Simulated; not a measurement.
`CC[Si](F)(F)Cl` + `CC(C)O[SiH2]Cl` → `F[Si](F)(Cl)O[SiH2]Cl` + `CCC(C)C`  (formal exchange of groups at the Si–C bond)

Program: an electronic-structure code. Geometries: PBE0-D4/def2-TZVP. ΔE: electronic, gas phase. CCSD(T)/CBS adds triple-zeta CCSD(T) − MP2 to the extrapolated MP2 energy (def2 sets, frozen cores). This one scheme is used for every species. Functionals use def2-TZVPP. B3LYP here is the variant with VWN-RPA as its local correlation; programs differ in this. One conformer a species, not always the lowest.

```csv
level,ΔE (kJ/mol),difference from CCSD(T)/CBS
PBE0-D4,-137.0,12.8
ωB97M-V,-140.8,9.0
B2PLYP,-143.8,6.0
PBE,-124.8,25.0
r2SCAN,-140.1,9.7
PBE0,-135.4,14.4
B3LYP,-136.9,12.9
HF/def2-TZVPP,-156.7,-6.9
MP2/def2-TZVPP,-154.0,-4.2
CCSD(T)/def2-TZVPP,-148.4,1.4
HF/def2-QZVPP,-159.6,-9.8
MP2/def2-QZVPP,-155.9,-6.1
SCS-MP2/def2-QZVPP,-154.5,-4.7
HF/CBS(def2),-160.0,-10.2
MP2/CBS(def2),-155.5,-5.7
CCSD/CBS(def2),-152.6,-2.8
CCSD(T)/CBS,-149.8,0
```

Largest T1 diagnostic among the species: 0.011.

From PBE to PBE0 (25 % exact exchange), in def2-TZVPP and without D4, ΔE moves by −10.6 kJ/mol.

CCSD(T)/CBS has its own doubt, a few kJ/mol and more with outer-core shells, so smaller differences from it don't rank the levels.

Wall times of runs on species here: PBE0-D4/def2-TZVP vibrational analysis (2 runs), 37 s to 3.8 min each. They ran on 3 to 4 threads of Arm Neoverse V1 (where recorded), plus one NVIDIA H100 GPU for one of the runs. Some shared hosts and GPUs; development build.
